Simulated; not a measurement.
An input meant for the cluster Li4S2⁺ (charge 1, doublet).

```yaml
crystal:
  periodic: [false, false, false]
  atoms:
    - {symbol: Li, position_ang: [-1.648591, 3.645003, 0.203520]}
    - {symbol: Li, position_ang: [1.647420, -3.647044, -0.174514]}
    - {symbol: Li, position_ang: [1.256510, 0.570640, -0.022279]}
    - {symbol: Li, position_ang: [-0.700411, 1.957087, 0.383073]}
    - {symbol: S, position_ang: [-0.750411, 1.657087, 0.083073]}
    - {symbol: S, position_ang: [0.751152, -1.656352, -0.091150]}
basis:
  gaussian: {orbitals: "6-31G*", final_grid: {core_spheres: 8, valence_spheres: 7, degree: 23}}
total_charge: 1
magnetization: {spin_polarized: true, initial_magnetization: 1}
hamiltonian: {xc: {name: B2GP-PLYP}}
scf: {lower_state_search: light}
output: {forces: true}
```

```sh
$ dft run in.yaml --threads 4 --pin off --events-out ev --progress --plain --max-ram 3916MiB
```

It prints (some lines left out):

```
Functional definition: B2GP-PLYP
900 factors; integrals over basis functions are off by at most 4.7e-4 eV
mean field evaluation 1: about -22193.5117 eV, gradient 3.1e1 eV
mean field evaluation 2: about -22194.5527 eV, gradient 3.1e1 eV
mean field evaluation 4: about -22200.7688 eV, gradient 1.6e0 eV
mean field evaluation 8: about -22200.8055 eV, gradient 8.8e-2 eV
mean field evaluation 16: about -22200.8057 eV, gradient 6.1e-3 eV
mean field evaluation 32: about -22200.8057 eV, gradient 8.9e-5 eV
mean field -22200.80574126 eV, -815.8645627445 hartree, gradient 4.0e-7 eV, S^2 0.754416; 4 other end points of the search recorded, 0 dependent functions left out
10 core orbitals not correlated: weight in the atoms' cores, before any rotation towards them, 0.974 or more for the frozen orbitals, at most 0.037 for the correlated occupied ones
reference -22200.80590250 eV, -815.8645686701 hartree; 12, 11 occupied and 76, 77 virtual orbitals, 900 factors
second order -8.51439860 eV of doubles, -0.00000000 eV of singles
Total energy: -22203.87108599 eV, -815.9772120859 hartree
Atom 0 at    -1.648591     3.645003     0.203520 Å, force    -0.770776     1.357473    -0.064263 eV/Å
Atom 1 at     1.647420    -3.647044    -0.174514 Å, force     0.167198    -0.389623    -0.045389 eV/Å
Atom 2 at     1.256510     0.570640    -0.022279 Å, force    -0.216978     0.248208     0.207127 eV/Å
Atom 3 at    -0.700411     1.957087     0.383073 Å, force   194.756293  1155.235124  1157.057080 eV/Å
Atom 4 at    -0.750411     1.657087     0.083073 Å, force  -193.888374 -1156.647036 -1157.224259 eV/Å
Atom 5 at     0.751152    -1.656352    -0.091150 Å, force    -0.047362     0.195855     0.069704 eV/Å
Dipole moment:     0.624331    -0.119038    -0.305206 e Å
```

In this input one atom was put on top of another. Self-consistency was reached. The result belongs to that input, not to the species as meant.

The 6-31G sets use Cartesian d functions. Correlated methods freeze 10 core orbitals; core or outer-core shells of Li are correlated, in sets that lack core-valence functions.

Run time: the run behind this (6 atoms in its input) took 8.5 s (wall time) on 4 threads of Arm Neoverse V1. The host was shared with other jobs. The program was a development build.
